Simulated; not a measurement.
Valence configurations of At+. Method: scalar-relativistic Kohn-Sham, PBEsol, spin-polarised, spherical densities, finite nucleus; open shells are filled with parallel spins first (spin-orbit coupling, left out, can overturn this in heavy ions); Fermi nuclear charge, rms radius 5.5391 fm; computed with a radial shooting solver on a logarithmic mesh with Libxc functionals. Energies are relative to [Hg] 6p4; eigenvalues in eV for spin up.

[
 {"valence": "[Hg] 6p4", "E (eV)": "0.000", "moment (Bohr magnetons)": "2", "e(4f)": "-203.55", "e(5d)": "-48.637", "e(6p)": "-15.082", "e(6s)": "-28.412"},
 {"valence": "[Xe] 4f14 5d10 6s1 6p5", "E (eV)": "13.570", "moment (Bohr magnetons)": "2", "e(4f)": "-205.36", "e(5d)": "-50.343", "e(6p)": "-15.780", "e(6s)": "-29.524"},
 {"valence": "[Xe] 4f14 5d10 6s0.5 6p5.5", "E (eV)": "20.936", "moment (Bohr magnetons)": "1", "e(4f)": "-206.25", "e(5d)": "-51.051", "e(6p)": "-15.864", "e(6s)": "-29.725"},
 {"valence": "[Xe] 4f14 5d9.5 6s1.5 6p5", "E (eV)": "24.631", "moment (Bohr magnetons)": "2", "e(4f)": "-207.93", "e(5d)": "-52.109", "e(6p)": "-15.963", "e(6s)": "-29.999"},
 {"valence": "[Xe] 4f14 5d9 6s2 6p5", "E (eV)": "36.090", "moment (Bohr magnetons)": "2", "e(4f)": "-210.52", "e(5d)": "-53.886", "e(6p)": "-16.148", "e(6s)": "-30.474"},
 {"valence": "[Xe] 4f14 5d8 6s2 6p6", "E (eV)": "75.084", "moment (Bohr magnetons)": "2", "e(4f)": "-217.50", "e(5d)": "-59.065", "e(6p)": "-17.162", "e(6s)": "-32.447"},
 {"valence": "[Xe] 4f13.5 5d10 6s2 6p4.5", "E (eV)": "97.273", "moment (Bohr magnetons)": "2", "e(4f)": "-214.80", "e(5d)": "-52.173", "e(6p)": "-15.661", "e(6s)": "-29.552"},
 {"valence": "[Xe] 4f13.5 5d9.5 6s2 6p5", "E (eV)": "116.25", "moment (Bohr magnetons)": "2", "e(4f)": "-218.32", "e(5d)": "-54.815", "e(6p)": "-16.188", "e(6s)": "-30.574"},
 {"valence": "[Xe] 4f13 5d10 6s2 6p5", "E (eV)": "199.39", "moment (Bohr magnetons)": "2", "e(4f)": "-226.19", "e(5d)": "-55.744", "e(6p)": "-16.227", "e(6s)": "-30.672"}
]

NIST lists [Hg] 6p4 as the ground configuration; this level of theory agrees among the configurations tried. The energies are those of spherical high-spin densities, not of single terms.

Run times: 9 timed runs behind this took 0.3 to 0.32 s of wall time each (median 0.3 s), on one thread (processor not recorded).
